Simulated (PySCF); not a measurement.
Compound: Ag(PMe3)Cl, C3H9AgClP (singlet state).
Cartesian coordinates in Å at the PBE0-D3(BJ)/def2-SVP level; atoms count from 1:
```xyz
15
C3H9AgClP angstrom
Ag     0.015   -0.011   -2.577
P      0.002   -0.008   -0.235
C      1.274   -1.060    0.550
C      0.270    1.629    0.533
C     -1.558   -0.586    0.523
H      1.202   -1.025    1.648
H      2.272   -0.718    0.238
H      1.149   -2.097    0.208
H      1.236    2.033    0.196
H     -0.519    2.320    0.202
H      0.266    1.564    1.632
H     -2.384    0.059    0.189
H     -1.769   -1.610    0.186
H     -1.501   -0.567    1.623
Cl     0.012   -0.001   -4.872
```

Level of theory: PBE0-D3(BJ)/def2-SVP geometry optimisation, gas phase, def2 core potentials past Kr in PySCF.

(1) Which atoms are bound to Ag1, and at what distances?

(2) What is the shape at Ag1?

(3) What are the other bond lengths?

(4) Give some angles away from the centre.

(5) What are the rotational constants (commonest isotopes, rigid rotor)?

## Answers

(1) 2 atoms: Cl15 2.296 Å, P2 2.342 Å. The nearest atom not counted as bound is C5, at 3.52 Å (others tie with it).

(2) Linear: angle 179.5°.

(3) P2–C3, P2–C4, P2–C5 1.828 Å; C3–H6 and 8 like bonds 1.100 Å.

(4) Ag1–P2–C3 115.1°, C3–P2–C4 103.5°.

(5) A = 3584, B = 638.6, C = 638.5 MHz: a prolate symmetric top.

Point group: C3v (every atom within 0.08 Å of its image). Charge 0, singlet. No frequency check.

Cost: the PBE0-D3(BJ)/def2-SVP geometry optimisation behind this (15 atoms in its input) needed 70 s of wall time on one thread of Arm Neoverse V2, with a peak memory of 0.63 GiB. The host was shared with other jobs.
